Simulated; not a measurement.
Reactions of BF₂I (`FB(F)I`).

Gas-phase electronic energies from the program, PBE0-D4/def2-TZVP geometries. CCSD(T)/CBS adds triple-zeta CCSD(T) − MP2 to the extrapolated MP2 energy (def2 sets, frozen cores). This one scheme is used for every species, atoms too. Functionals use def2-TZVPP. Open shells (•) are unrestricted, without spin–orbit coupling. Spin–orbit coupling would lower the free atoms: a little for B, F; strongly for I. Elements past krypton have def2 core potentials. Bonds to I are less sure, by a few kJ/mol each and by 10 to 20 or more in all where they break to atoms, as the def2 sets lack core-valence functions. Each species was taken in one conformer, which may not be the lowest.

```json
{"reaction": "`FB(F)I` + H–F → `FB(F)F` + HI", "revPBE-D4 (kJ/mol)": "-79", "ωB97M-V (kJ/mol)": "-96", "CCSD(T)/CBS(def2) (kJ/mol)": "-88"}
{"reaction": "`FB(F)I` + `C=N` → `C=NB(F)F` + HI", "revPBE-D4 (kJ/mol)": "-16", "ωB97M-V (kJ/mol)": "-20", "CCSD(T)/CBS(def2) (kJ/mol)": "-14"}
{"reaction": "`FB(F)I` + CH₄ → `CB(F)I` + H–F", "revPBE-D4 (kJ/mol)": "125", "ωB97M-V (kJ/mol)": "134", "CCSD(T)/CBS(def2) (kJ/mol)": "125"}
{"reaction": "`FB(F)I` → `F[B]F`• + I•", "revPBE-D4 (kJ/mol)": "365", "ωB97M-V (kJ/mol)": "376", "CCSD(T)/CBS(def2) (kJ/mol)": "387"}
{"reaction": "`FB(F)I` + CH₃OH → `COB(F)F` + HI", "revPBE-D4 (kJ/mol)": "-74", "ωB97M-V (kJ/mol)": "-89", "CCSD(T)/CBS(def2) (kJ/mol)": "-85"}
{"reaction": "`FB(F)I` → B• + 2 F• + I•", "revPBE-D4 (kJ/mol)": "1614", "ωB97M-V (kJ/mol)": "1616", "CCSD(T)/CBS(def2) (kJ/mol)": "1619"}
{"reaction": "`FB(F)I` + `C=C` → `C=CB(F)F` + HI", "revPBE-D4 (kJ/mol)": "25", "ωB97M-V (kJ/mol)": "20", "CCSD(T)/CBS(def2) (kJ/mol)": "23"}
{"reaction": "`FB(F)I` + `CCC` → `CC(C)B(F)F` + HI", "revPBE-D4 (kJ/mol)": "49", "ωB97M-V (kJ/mol)": "40", "CCSD(T)/CBS(def2) (kJ/mol)": "43"}
{"reaction": "`FB(F)I` + `CNC` → `CN(C)B(F)F` + HI", "revPBE-D4 (kJ/mol)": "-69", "ωB97M-V (kJ/mol)": "-80", "CCSD(T)/CBS(def2) (kJ/mol)": "-78"}
```

Largest T1 diagnostic: 0.015, for `F[B]F`•.

Wall times of runs on species here (2 to 13 atoms): revPBE-D4/def2-TZVPP single point (17 runs), 0.15 to 6 s each; PBE0-D4/def2-TZVPP single point (17 runs), 0.15 to 7.5 s each; B97M-V/def2-TZVPP single point (17 runs), 0.45 to 31 s each; wB97M-V/def2-TZVPP single point (17 runs), 0.55 to 33 s each; PBE0-D4/def2-TZVP relaxation (17 runs), 0.76 s to 2.2 min each; PBE0-D4/def2-TZVP vibrational analysis (17 runs), 1.2 s to 3.2 min each. They ran on 2 to 4 threads of various AMD EPYC, Arm Neoverse and Intel Xeon processors (where recorded). Some hosts were shared with other jobs. The program was a development build.
